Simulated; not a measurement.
No46+, configuration [Kr] 4d10 4f10 (the NIST ground configuration). Calculated with a radial shooting solver on a logarithmic mesh with Libxc functionals: scalar-relativistic Kohn-Sham, LDA (Slater exchange, VWN5 correlation), spin-polarised, spherical densities, finite nucleus; open shells are filled with parallel spins first (spin-orbit coupling, left out, can overturn this in heavy ions); Fermi nuclear charge, rms radius 5.9 fm (estimated from 0.836 A^(1/3) + 0.57 fm).

Unscreened Slater integrals over Kohn-Sham orbitals (cm^-1). They are taken over the spin-up orbitals. Empty in this configuration: 5s.

F0(4f,4f): 731590
F2(4f,4f): 389740
F4(4f,4f): 254910
F6(4f,4f): 186690
F0(4f,4d): 697240
F2(4f,4d): 347160
F4(4f,4d): 225310
G1(4f,4d): 357100
G3(4f,4d): 245980
G5(4f,4d): 180590
F0(4f,4p): 702450
F2(4f,4p): 354800
G2(4f,4p): 283810
G4(4f,4p): 207660
F0(4f,5s): 489180
G3(4f,5s): 54843
F0(4d,4d): 678850
F2(4d,4d): 345730
F4(4d,4d): 234870
F0(4d,4p): 682770
F2(4d,4p): 349520
G1(4d,4p): 437590
G3(4d,4p): 279010
F0(4d,5s): 482780
G2(4d,5s): 60828
F0(4p,4p): 688540
F2(4p,4p): 357900
F0(4p,5s): 484380
G1(4p,5s): 51642
F0(5s,5s): 409300

Derived for the open shells (J is the average intra-shell exchange parameter used in DFT+U). 4f: F4/F2 = 0.654, F6/F2 = 0.479, J = (286 F2 + 195 F4 + 250 F6)/6435 = 32300 cm^-1.

Cost: the run behind this needed 0.21 s on one thread (processor not recorded).
